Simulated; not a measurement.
Reactions of CH₄F₂OSeTi (`C[Se][Ti]([OH])([F])[F]`).

Isolated molecules relaxed with PBE0-D4/def2-TZVP; ΔE leaves out vibrations. CBS: MP2 limit from def2 TZ/QZ plus the TZ coupled-cluster correction, frozen cores. This one scheme is used for every species. Functionals use def2-TZVPP. Elements past krypton have def2 core potentials. For Br, Ga, Ge, In, Se, Ti, Zr outer-core shells are correlated without core-valence functions, which leaves a few kJ/mol of doubt a bond. Scalar relativity is left out up to krypton. One conformer a species, not always the lowest. Close contacts that the SMILES don't draw, and that count in the energies: H···Zr 2.72 Å in `C[Se][Zr]([F])([F])[Cl]`.

| reaction | r2SCAN-D4 (kJ/mol) | CCSD/CBS(def2) (kJ/mol) | ωB97M-V (kJ/mol) |
| --- | --- | --- | --- |
| `C[Se][Ti]([OH])([F])[F]` + `FC(F)(F)C1=CC(C(F)(F)F)=[O+][Ga-]([F])([Cl])[O]1` → `C[Se][Ti]([OH])([F])[Cl]` + `FC(F)(F)C1=CC(C(F)(F)F)=[O+][Ga-]([F])([F])[O]1` | 48 | 46 | 52 |
| `C[Se][Ti]([OH])([F])[F]` + H₂O → `[OH][Ti]([OH])([F])[F]` + `C[SeH]` | -20 | -24 | -29 |
| `C[Se][Ti]([OH])([F])[F]` + `[SH][GeH3]` → `C[Se][GeH3]` + `[OH][Ti]([F])([F])[SH]` | -4 | -5 | -7 |
| `C[Se][Ti]([OH])([F])[F]` + `FB(F)Cl` → `[OH][Ti]([F])([F])[F]` + `C[Se]B(F)Cl` | 5 | 7 | 3 |
| `C[Se][Ti]([OH])([F])[F]` + `N=C[SeH]` → `C[Se]C=N` + `[OH][Ti]([F])([F])[SeH]` | -7 | -6 | -8 |
| `C[Se][Ti]([OH])([F])[F]` + `[F][Zr]([F])([Cl])[SeH]` → `C[Se][Zr]([F])([F])[Cl]` + `[OH][Ti]([F])([F])[SeH]` | 2 | 3 | 1 |
| `C[Se][Ti]([OH])([F])[F]` + `C[SeH]` → `C[Se][Ti]([F])([F])[Se]C` + H₂O | 23 | 24 | 32 |
| `C[Se][Ti]([OH])([F])[F]` + `CO[SiH2]N` → `[NH2][Ti]([OH])([F])[F]` + `CO[SiH2][Se]C` | 32 | 22 | 25 |
| `C[Se][Ti]([OH])([F])[F]` + `[F][In]([F])[SeH]` → `[OH][Ti]([F])([F])[SeH]` + `C[Se][In]([F])[F]` | 2 | 2 | 2 |
| `C[Se][Ti]([OH])([F])[F]` + HBr → `CBr` + `[OH][Ti]([F])([F])[SeH]` | 10 | 10 | 8 |

(1) Give the CCSD(T)/CBS values in the same order. (Best estimate.)

Largest T1 diagnostic: 0.024, for `[OH][Ti]([F])([F])[SH]`.

Results:

(1) The program gave: 40, -15, -3, 12, -5, 2, 12, 28, 3, 12 kJ/mol.

Wall times of runs on species here (2 to 17 atoms): PBE0-D4/def2-TZVPP single point (26 runs), 0.2 to 6 s each on 2 to 11 threads, plus one NVIDIA H100 GPU for 7 of the runs; PBE0-D4/def2-TZVP vibrational analysis (18 runs), 0.8 s to 2.2 min each on 2 to 4 threads, plus one NVIDIA H100 GPU for 3 of the runs. They ran on various AMD EPYC, Arm Neoverse and Intel Xeon processors (where recorded). Some hosts and some GPUs were shared, and the program was a development build.
